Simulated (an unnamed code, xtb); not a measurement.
One start relaxed at several levels (xtb for GFN2-xTB, else the unnamed code in def2-TZVP; the unnamed code runs restricted): CrO2F2, start shape: square planar, trans F/O, F/O.

```xyz
5

Cr     0.0232    -0.0210     0.0095
F     -0.0808     1.4287    -1.3211
F     -1.8480     0.3185     0.5256
O      0.1211    -1.3857     1.2622
O      1.7846    -0.3406    -0.4763
```
Charge 0, spin multiplicity 1.

The start has about C2v symmetry, which a relaxation tends to keep; saddle points are then followed down their imaginary modes, and whether a run stops on one can hang on numerical noise. Bonds are judged by distance (1.2 times the sum of covalent radii, 1.32 for bridging hydrogen, 1.5 where pieces are held stiffly; atoms across a flat four-ring of two O, N, S or halogen bridges, and doubly bridged s-block atoms, are not joined).

```tsv
level	first stationary point	lowering from it (kcal/mol)	final structure	point group	Cr–F bonds (Å)	Cr–O bonds (Å)	lowest mode (cm⁻¹)	rough cost (core-s, shared machine)
GFN2-xTB	minimum	0.0	formed O–O, centre four-coordinate with largest angles of 153° and 153°, trans F/O, F/O, with a short O···O contact of 1.34 Å (bonds: 2 Cr–F, 2 Cr–O, 1 O–O)	C2v	1.656	1.660	179	-
PBE0-D3(BJ)	saddle of order 2, 309i, 68i cm⁻¹	96.5	[?]	C2v	[?]	[?]	[?]	200
```

Question: Estimate the withheld PBE0-D3(BJ) entries.

Answer: 
- PBE0-D3(BJ), final structure: same bonds, tetrahedral
- PBE0-D3(BJ), Cr–F bonds (Å): 1.699
- PBE0-D3(BJ), Cr–O bonds (Å): 1.535
- PBE0-D3(BJ), lowest mode (cm⁻¹): 228

GFN2-xTB: Another start of this set ends 8.49 kcal/mol lower at this level (tetrahedral; C2v).
